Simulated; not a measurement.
```yaml
crystal:
  periodic: [false, false, false]
  atoms:
    - {symbol: Mg, position_ang: [-1.041215, -1.034961, -3.497916]}
    - {symbol: S, position_ang: [-1.437151, -1.430439, -1.157984]}
    - {symbol: Mg, position_ang: [-1.136088, -1.133001, 1.252093]}
    - {symbol: S, position_ang: [-1.355685, -1.354124, 3.709036]}
    - {symbol: S, position_ang: [-1.357476, 1.358685, -3.706885]}
    - {symbol: Mg, position_ang: [-1.134485, 1.137264, -1.250177]}
    - {symbol: S, position_ang: [-1.429623, 1.435823, 1.160655]}
    - {symbol: Mg, position_ang: [-1.031256, 1.038435, 3.499841]}
    - {symbol: S, position_ang: [1.351194, -1.359589, -3.708465]}
    - {symbol: Mg, position_ang: [1.131784, -1.137039, -1.251752]}
    - {symbol: S, position_ang: [1.431692, -1.435737, 1.158103]}
    - {symbol: Mg, position_ang: [1.037797, -1.038083, 3.497985]}
    - {symbol: Mg, position_ang: [1.035229, 1.034166, -3.499913]}
    - {symbol: S, position_ang: [1.434352, 1.430942, -1.160781]}
    - {symbol: Mg, position_ang: [1.138269, 1.133217, 1.249833]}
    - {symbol: S, position_ang: [1.362662, 1.354464, 3.706317]}
basis:
  gaussian: {orbitals: def2-TZVP, initial_orbitals: start.molden}
hamiltonian: {xc: pbe0, dispersion: d4}
scf: {omitted_lower_state_checks: [starts]}
output: {orbitals: {seedname: orbitals}}
```

The file start.molden holds the orbitals of an earlier run on this structure, at another level or in another basis.

```sh
$ dft run in.yaml --threads 4 --pin off --events-out ev --progress --plain --max-ram 6963MiB
```

Question: Does this run fit into the memory that it is given?

Answer: No. It has 552 basis functions, and the program plans for 9 GiB where 7 GiB are given.

Run time: a run of the PBE0-D4/def2-TZVP single point behind this (16 atoms in its input) lasted 27 s of wall time on 4 threads of Arm Neoverse V1. The host was shared, and the program was a development build.
